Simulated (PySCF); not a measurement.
Species: C₆H₇N₂ (charge +1).
Cartesian coordinates in Å at the GFN2-xTB level; atoms count from 1:
```
atom  x, y, z in Å
C1    -1.868    2.496   -0.187
C2    -1.727    1.308   -0.172
C3    -1.528   -0.133   -0.154
N4    -0.116   -0.443   -0.015
C5     0.548   -0.597    1.165
C6     1.860   -0.809    0.868
N7     1.965   -0.774   -0.489
C8     0.759   -0.549   -1.006
H9    -2.021    3.535   -0.202
H10   -1.906   -0.567   -1.084
H11   -2.071   -0.568    0.691
H12    0.055   -0.548    2.115
H13    2.698   -0.977    1.514
H14    2.820   -0.900   -1.015
H15    0.529   -0.466   -2.051
```

Vertical excitations from PySCF (density fitting, frozen core in the response, grid level 2 and gas phase unless stated; continuum runs use non-equilibrium linear response for the excitations) on a GFN2-xTB geometry. Reference run:

```csv
settings,"S1, eV (f)","S2, eV (f)","S3, eV (f)","S4, eV (f)","S5, eV (f)","S6, eV (f)","T1, eV (Tamm–Dancoff)",mean α (au)
"PBE0/def2-SVPD, full TDDFT, 6 singlets",5.43 (0.003),5.66 (0.013),6.34 (0.116),6.46 (0.005),6.74 (0.001),6.77 (0.025),4.49,72.2
```

Question: What do these settings give: KT2/def2-SVPD, full TDDFT, 12 singlets?

Answer: 
| settings | S1, eV (f) | S2, eV (f) | S3, eV (f) | S4, eV (f) | S5, eV (f) | S6, eV (f) | T1, eV (Tamm–Dancoff) | mean α (au) |
| --- | --- | --- | --- | --- | --- | --- | --- | --- |
| KT2/def2-SVPD, full TDDFT, 12 singlets | 4.33 (0.004) | 4.56 (0.010) | 5.38 (0.010) | 5.58 (0.006) | 6.03 (0.098) | 6.15 (0.001) | 4.20 | 75.4 |

S1 moves by -1.10 eV (KT2 has no exact exchange, PBE0 25 % exact exchange). States are counted by energy in each run and needn't keep their character from row to row.

KT2 was designed for NMR shieldings or shifts; total energies of different functionals aren't comparable.

Question: Give the leading configurations of S1 (H = HOMO, L = LUMO) and the HOMO–LUMO gap of each run.

Answer: 
```tsv
settings	S1 configurations (weight)	S1 (eV)	orbital gap (eV)	S1 − gap (eV)
PBE0/def2-SVPD, full TDDFT, 6 singlets	H→L 0.97	5.43	6.47	-1.04
KT2/def2-SVPD, full TDDFT, 12 singlets	H→L 0.99	4.33	4.29	+0.04
```

One conformer stands for the species.

Wall times with 15 atoms in the input: TDDFT PBE0/def2-SVPD, 1.7 min; TDDFT KT2/def2-SVPD, 2.1 min. They ran on one thread (processor not recorded). This isn't a like-for-like benchmark.
